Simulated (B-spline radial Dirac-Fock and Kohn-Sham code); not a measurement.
## Photoemission from Mc at 5340 eV, detector at θ = 60°, φ = 180°

System: neutral moscovium in the configuration 1s2 2s2 2p6 3s2 3p6 3d10 4s2 4p6 4d10 4f14 5s2 5p6 5d10 5f14 6s2 6p6 6d10 7s2 7p3 (predicted ground configuration). Calculated with a radial finite-basis atomic code, using Dirac-Hartree-Slater photoionisation with a Latter tail; cross sections with all multipoles, angular parameters from the dipole term and its interference with E2. Thresholds are orbital energies of the model. For linearly polarised light dσ/dΩ = σ/(4π) [1 + β P₂(cos θ) + (δ + γ cos²θ) sin θ cos φ], with θ from the polarisation vector and φ the angle between the beam and the projection of the electron momentum on the plane normal to the polarisation. The dipole factor is 1 + βP₂ and the non-dipole term is the rest of the bracket. Open shells are filled statistically over j.

Input of the calculation (task.json; shells as n, l, electrons):

```json
{"items": [{
  "Z": 115,
  "q": 0,
  "cfg": [[1, 0, 2], [2, 0, 2], [2, 1, 6], [3, 0, 2], [3, 1, 6], [3, 2, 10], [4, 0, 2], [4, 1, 6], [4, 2, 10], [4, 3, 14], [5, 0, 2], [5, 1, 6], [5, 2, 10], [5, 3, 14], [6, 0, 2], [6, 1, 6], [6, 2, 10], [7, 0, 2], [7, 1, 3]],
  "A": 290,
  "rrms": 6.1036,
  "do": "xps",
  "hv": [56.0, 100, 107.0, 110.0, 114.0, 142.0, 150, 184.0, 222.0, 300, 389.0, 572.0, 639.0, 683.0, 883.0, 1360.0, 1486.9, 1750.0, 1990.0, 3670.0, 5340.0, 5414.7, 7200.0, 8047.8, 9251.7, 9270.0, 10600.0, 11200.0, 12000, 12400.0]
}]}
```

Command: `python xray2_run.py task.json out`

```
subshell  threshold (eV)  σ (kb)     β      γ       δ  dipole factor  non-dipole term  dσ/dΩ (kb/sr)
      4s          3365.6    5.14  0.67   1.40   0.015          0.917           -0.315          0.246
   4p1/2          3121.7    4.40  1.07   1.58  -0.044          0.866           -0.304          0.197
   4p3/2          2224.9    23.6  1.15   0.26  -0.007          0.856           -0.051           1.51
   4d3/2          1834.8    30.2  1.07  -0.09   0.028          0.866           -0.005           2.07
   4d5/2          1693.8    41.1  1.35  -0.04   0.023          0.831           -0.013           2.67
   4f5/2          1181.7    24.0  1.10   0.53   0.150          0.863           -0.245           1.18
   4f7/2          1139.6    29.0  1.07   0.59   0.152          0.866           -0.259           1.40
      5s           908.3    1.90  0.91   1.17  -0.003          0.887           -0.250         0.0964
   5p1/2           795.6    1.80  1.47   0.87  -0.071          0.816           -0.127         0.0984
   5p3/2           532.3    7.17  1.34   0.11  -0.015          0.833           -0.011          0.469
   5d3/2           364.8    7.60  1.25  -0.02   0.036          0.844           -0.026          0.495
   5d5/2           328.0    10.1  1.45   0.08   0.027          0.819           -0.041          0.628
   5f5/2           127.5    4.60  1.15   0.64   0.141          0.857           -0.261          0.218
   5f7/2           119.1    5.51  1.11   0.70   0.142          0.862           -0.274          0.258
      6s           183.9   0.523  0.96   1.08  -0.006          0.880           -0.228         0.0272
   6p1/2           140.8   0.465  1.54   0.71  -0.066          0.807           -0.097         0.0263
   6p3/2           80.82    1.55  1.38   0.09  -0.015          0.828           -0.006          0.102
   6d3/2           29.34    1.14  1.28  -0.01   0.038          0.840           -0.032         0.0733
   6d5/2           23.94    1.43  1.47   0.11   0.027          0.817           -0.047         0.0876
      7s           21.17  0.0851  0.97   1.06  -0.006          0.879           -0.224        0.00444
   7p1/2           10.99  0.0282  1.55   0.68  -0.065          0.806           -0.092        0.00160
   7p3/2            5.09  0.0565  1.38   0.08  -0.015          0.827           -0.005        0.00369
```
